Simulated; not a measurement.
Problem. Coulomb parameter of the 4d shell of the rhodium ion Rh2+ in the model configuration [Kr] 4d6 5s1, as a second difference U = [E(n + 0.25) + E(n - 0.25) - 2 E(n)] / (0.25)^2 with all orbitals relaxed. "Bare": the charge of the atom changes with n. "Screened": the 5s shell takes up the change at fixed total charge, which measures U(4d,4d) + U(5s,5s) - 2 U(4d,5s). All-electron calculation, Dirac Kohn-Sham, LDA (Slater exchange, Perdew-Wang correlation), spin-unpolarised, spherical densities, finite nucleus; open shells are shared between the two j in proportion to 2j + 1; Fermi nuclear charge, rms radius 4.4945 fm. Program: a radial shooting solver on a logarithmic mesh with Libxc functionals. Estimate both.

Solution. U(bare) = 13.460 eV, U(screened by 5s) = 2.043 eV.

Timing: 5 timed runs behind this took 0.15 s of wall time each, on one thread (processor not recorded).
